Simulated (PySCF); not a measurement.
Computational details: GFN2-xTB structure, shieldings: GIAO PBE0/pcSseg-1, in PySCF (relativity neglected, one computed conformer, equivalent nuclei averaged, in vacuum).

δ = σ(ref) − σ, references computed at the same level: $^{1}$H (σ = 31.72 ppm) and $^{13}$C (σ = 186.93 ppm) against TMS. Shifts are as computed. Against solution values, carbons near 30 ppm lie about +3 ppm off and those near 130 ppm about +5 ppm; carbons on Cl a further +6 ppm. Of 1309 compounds with measured shifts, 239 miss one by over three times the rms of a fit or turn the order of signals round; such compounds aren't used in these exercises. Carbons bonded to Cl come out too deshielded.

(1) Order these molecules by the shift of their most shielded carbon, lowest δ first.
A. C#C/C=C(\C(Cl)Cl)[SiH](C)C
B. C#C[SiH2]OCC(Cl)Cl
C. CC#C/C=C/[Si@@H](C#N)C=O

(2) Order these molecules by the shift of their most deshielded carbon, lowest δ first.
A. CC#C/C=C/[Si@@H](C#N)C=O
B. C#C[SiH2]OCC(Cl)Cl
C. CC#C/C([SiH3])=C(\C)C(Cl)Cl

(3) How many $^{13}$C and $^{1}$H signals does each give (equivalence by symmetry and fast rotation, but not about amide C–N or C=N bonds)? `C#C[SiH2]OCC(Cl)Cl`, `CC#C/C=C/[Si@@H](C#N)C=O`, `C#C/C=C(\C(Cl)Cl)[SiH](C)C`, `CC#C/C([SiH3])=C(\C)C(Cl)Cl`

## Answers

(1) A (-1.3 ppm, methyl carbon bonded to Si), C (6.2 ppm, propargylic methyl carbon), B (75.7 ppm, sp3 CH2 bonded to O).

(2) B (104.3 ppm, terminal alkyne carbon), C (166.2 ppm, fully substituted alkene carbon), A (238.0 ppm, carbonyl carbon).

(3) C#C[SiH2]OCC(Cl)Cl: 4 C, 4 H; CC#C/C=C/[Si@@H](C#N)C=O: 7 C, 5 H; C#C/C=C(\C(Cl)Cl)[SiH](C)C: 6 C, 5 H; CC#C/C([SiH3])=C(\C)C(Cl)Cl: 7 C, 4 H.

Run times: 4 timed runs behind this (PBE0/pcSseg-1 NMR shielding; inputs of 14 to 20 atoms) needed 68 s to 2.3 min of wall time each, on one thread of Arm Neoverse N1 or Intel Xeon at 2.5 GHz. The hosts were shared with other jobs, which can slow a run.
